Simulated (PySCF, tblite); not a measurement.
Isomers of CH12N2Si4, one GFN2-xTB conformer each. Single-point energies are computed at PBE0/pcSseg-1 (PySCF, gas phase, no added dispersion term), electronic only.

| SMILES | GFN2-xTB relative energy (kJ/mol) |
| --- | --- |
| C[Si@@]1(N)[SiH2][SiH2][Si@H]1N | 168.2 |
| [SiH3][SiH2]N[Si@H]1CN[SiH2]1 | 0.0 |
| C[Si@@]1(N)[SiH2][SiH2][Si@@H]1N | 166.2 |

Conformers: `[CH3:1][Si@@:2]1([NH2:3])[SiH2:4][SiH2:5][Si@H:6]1[NH2:7]` with C1–Si2–N3–H -43° and 177°, Si5–Si6–N7–H 42° and 179°; `[SiH3:1][SiH2:2][NH:3][Si@H:4]1[CH2:5][NH:6][SiH2:7]1` with Si1–Si2–N3–Si4 -170°, Si2–N3–Si4–C5 177°; `[CH3:1][Si@@:2]1([NH2:3])[SiH2:4][SiH2:5][Si@@H:6]1[NH2:7]` with C1–Si2–N3–H 45° and -177°, Si5–Si6–N7–H 65° and -160°, C1–Si2–Si4–Si5 115°, Si2–Si4–Si5–Si6 5°, Si4–Si5–Si6–N7 102°, C1–Si2–Si6–Si5 -110°.

Q: What does PBE0/pcSseg-1 give for the same structures?

A: 
```json
{"SMILES": "C[Si@@]1(N)[SiH2][SiH2][Si@@H]1N", "PBE0/pcSseg-1 E (Eh)": "-1312.13053", "PBE0/pcSseg-1 (kJ/mol)": "0.0", "GFN2-xTB (kJ/mol)": "166.2", "point group": "C1"}
{"SMILES": "C[Si@@]1(N)[SiH2][SiH2][Si@H]1N", "PBE0/pcSseg-1 E (Eh)": "-1312.12672", "PBE0/pcSseg-1 (kJ/mol)": "10.0", "GFN2-xTB (kJ/mol)": "168.2", "point group": "C1"}
{"SMILES": "[SiH3][SiH2]N[Si@H]1CN[SiH2]1", "PBE0/pcSseg-1 E (Eh)": "-1312.09330", "PBE0/pcSseg-1 (kJ/mol)": "97.7", "GFN2-xTB (kJ/mol)": "0.0", "point group": "C1"}
```

GFN2-xTB puts [SiH3][SiH2]N[Si@H]1CN[SiH2]1 lowest instead; measured from each level's own lowest isomer, the values differ by up to 166.2 kJ/mol (C[Si@@]1(N)[SiH2][SiH2][Si@@H]1N: 166.2 against 0.0). Neighbours about 10 kJ/mol apart or less (C[Si@@]1(N)[SiH2][SiH2][Si@@H]1N and C[Si@@]1(N)[SiH2][SiH2][Si@H]1N) can change places with a better method, another conformer or zero-point energy. C[Si@@]1(N)[SiH2][SiH2][Si@@H]1N and C[Si@@]1(N)[SiH2][SiH2][Si@H]1N are stereoisomers, 10.0 kJ/mol apart in the conformers taken.

Q: Which frontier levels, dipoles and rotational constants go with these structures?

A: 
| SMILES | HOMO (eV, PBE0/pcSseg-1) | LUMO (eV) | dipole (D) | A, B, C (MHz) |
| --- | --- | --- | --- | --- |
| C[Si@@]1(N)[SiH2][SiH2][Si@@H]1N | -6.45 | -1.27 | 2.16 | 1345, 1047, 760.7 |
| C[Si@@]1(N)[SiH2][SiH2][Si@H]1N | -5.93 | -1.52 | 2.51 | 1307, 1031, 725.9 |
| [SiH3][SiH2]N[Si@H]1CN[SiH2]1 | -6.49 | -0.51 | 1.08 | 3179, 455.1, 434.0 |

Q: What happens when harmonic zero-point energies from GFN2-xTB frequencies are added?

A: 
```json
{"SMILES": "C[Si@@]1(N)[SiH2][SiH2][Si@@H]1N", "ZPE (kJ/mol)": "337.9", "electronic (kJ/mol)": "0.0", "with ZPE (kJ/mol)": "0.0"}
{"SMILES": "C[Si@@]1(N)[SiH2][SiH2][Si@H]1N", "ZPE (kJ/mol)": "337.8", "electronic (kJ/mol)": "10.0", "with ZPE (kJ/mol)": "9.9"}
{"SMILES": "[SiH3][SiH2]N[Si@H]1CN[SiH2]1", "ZPE (kJ/mol)": "322.0", "electronic (kJ/mol)": "97.7", "with ZPE (kJ/mol)": "81.8"}
```

The zero-point energies span 15.9 kJ/mol. The order is unchanged.

Q: As an exercise, what shares would exp(−E/RT) give at 298.15 K from these electronic energies alone (no entropy, no degeneracies)?

A: RT = 2.479 kJ/mol: C[Si@@]1(N)[SiH2][SiH2][Si@@H]1N 98.3 %, C[Si@@]1(N)[SiH2][SiH2][Si@H]1N 1.7 %, [SiH3][SiH2]N[Si@H]1CN[SiH2]1 under 0.1 %.

Wall times with 19 atoms in the input: PBE0/pcSseg-1 NMR shielding in PySCF (3 runs), 70 s to 2.2 min each. They ran on one thread of Intel Xeon at 2.5 GHz or Intel Xeon at 2.7 GHz. Each time covers all that its run computed. The hosts were shared, so the times are rough.
